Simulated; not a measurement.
`COB[SiH2][SiH3]` + `[F][GeH]([F])[Cl]` → `[F][Ge]([F])([SiH3])[Cl]` + `COB[SiH3]`  (formal exchange of groups at the Si–Si bond)

Computed with an electronic-structure code on PBE0-D4/def2-TZVP structures; ΔE is electronic, products minus reactants. CBS: MP2 limit from def2 TZ/QZ plus the TZ coupled-cluster correction, frozen cores. Functionals use def2-TZVPP. For Ge outer-core shells are correlated without core-valence functions, which leaves a few kJ/mol of doubt a bond. Scalar relativity is left out up to krypton. Each species was taken in one conformer, which may not be the lowest.

`COB[SiH2][SiH3]`:

Cartesian coordinates in Å:
```
C -1.766 -1.424 1.770
O -0.548 -1.036 1.161
B -0.442 -0.800 -0.154
Si 1.335 -0.175 -0.886
Si 1.265 2.156 -1.114
H -2.033 -0.680 2.523
H -1.620 -2.387 2.262
H -2.567 -1.504 1.030
H -1.418 -0.923 -0.854
H 2.488 -0.525 -0.007
H 1.589 -0.745 -2.242
H 0.161 2.553 -2.032
H 2.541 2.693 -1.662
H 1.017 2.797 0.206
```

`[F][GeH]([F])[Cl]`:

Cartesian coordinates in Å:
```
F -1.187 -1.218 -0.012
Ge -0.048 0.058 0.093
F 1.302 -0.609 0.910
Cl 0.559 0.544 -1.868
H -0.625 1.225 0.877
```

`[F][Ge]([F])([SiH3])[Cl]`:

Cartesian coordinates in Å:
```
F -1.360 -1.649 -1.017
Ge -0.677 -0.782 0.308
F 0.085 -2.006 1.253
Si 0.859 0.894 -0.406
Cl -2.319 -0.073 1.465
H 0.094 1.855 -1.233
H 1.923 0.224 -1.187
H 1.395 1.536 0.816
```

`COB[SiH3]`:

Cartesian coordinates in Å:
```
C 0.308 1.551 -1.428
O -0.315 0.678 -0.503
B 0.358 -0.280 0.150
Si -0.638 -1.473 1.449
H 0.171 2.579 -1.087
H -0.177 1.435 -2.399
H 1.375 1.331 -1.519
H 1.542 -0.406 -0.058
H -0.525 -2.897 1.018
H -0.018 -1.381 2.803
H -2.083 -1.137 1.573
```

```tsv
level	ΔE (kJ/mol)
PBE0-D4	-14.0
B2PLYP	-20.3
PBE	-16.3
r2SCAN	-15.6
HF/def2-TZVPP	-19.3
MP2/def2-TZVPP	-16.1
CCSD(T)/def2-TZVPP	-15.0
MP2/CBS(def2)	-19.0
```

Question: What does CCSD(T)/CBS give? (Best estimate.)

Answer: the program gave: -18.0 kJ/mol. The listed levels differ from it by 4.0, -2.3, 1.7, 2.4, -1.3, 1.9, 3.0, -1.0 kJ/mol.

Largest T1 diagnostic among the species: 0.015.

In def2-TZVPP, CCSD(T) changes the Hartree–Fock value by +4.3 kJ/mol (the triples alone add +0.7 kJ/mol) and MP2 changes it by +3.3 kJ/mol.

CCSD(T)/CBS has its own doubt, a few kJ/mol and more with outer-core shells, so smaller differences from it don't rank the levels.

Wall times of runs on species here (5 to 14 atoms): PBE0-D4/def2-TZVPP single point (4 runs), 2.6 to 4.1 s each; PBE0-D4/def2-TZVP relaxation (4 runs), 17 to 30 s each; PBE0-D4/def2-TZVP vibrational analysis (3 runs), 49 s to 2 min each; CCSD(T)/def2-TZVPP single point (4 runs), 27 s to 16 min each. They ran on 2 to 4 threads of Arm Neoverse V2 or Intel Xeon Platinum 8488C (where recorded). Some hosts were shared, and the program was a development build.
